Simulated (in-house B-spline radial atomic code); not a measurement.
RPA and G0W0 for the flerovium ion Fl³⁺, [Rn] 5f14 6d10 7s1, highest spin, as one setting changes: the radius of a hard wall (bohr). Start: Hartree-Fock. A dash marks a level of low quasi-particle weight. Computed with an all-electron radial atomic-structure program (B-spline basis): all electrons, scalar-relativistic (spin-free one-electron X2C), finite nucleus, each spin shell either full or empty, empty states to l = 9 with an (l + 1/2)⁻⁴ tail; G0W0 by contour deformation at full frequency.

The configuration is carried over from the isoelectronic series.

Without the two-electron picture change, the correlation of inner shells comes somewhat too large for so heavy an element.

RPA overbinds a lone outer s electron by self-correlation, and G0W0 tends to as well.

| radius of a hard wall (bohr) | mean-field level (eV) | G0W0 level (eV) | RPA correlation (Eh) |
| --- | --- | --- | --- |
| 2 | 40.44 | 7s up 37.57 | -10.564 |
| 2.5 | ? | ? | ? |
| 3 | -35.93 | 7s up -37.88 | -10.477 |
| 3.5 | -41.91 | 7s up -43.71 | -10.465 |
| 4 | -43.93 | 7s up -45.64 | -10.459 |
| 5 | -44.79 | 7s up -46.41 | -10.453 |
| 6 | ? | ? | ? |
| 8 | -44.86 | 7s up -46.47 | -10.446 |
| 12 | -44.86 | 7s up -46.47 | -10.443 |

(1) What belongs in the row for 2.5?

(2) What belongs in the row for 6?

Answers

(1) mean-field level (eV): -17.943; G0W0 level (eV): 7s up -20.170; RPA correlation (Eh): -10.499.

(2) mean-field level (eV): -44.86; G0W0 level (eV): 7s up -46.47; RPA correlation (Eh): -10.449.

Cost: 9 timed runs behind this took 17 to 24 s of wall time each (median 20 s), on one thread (processor not recorded).
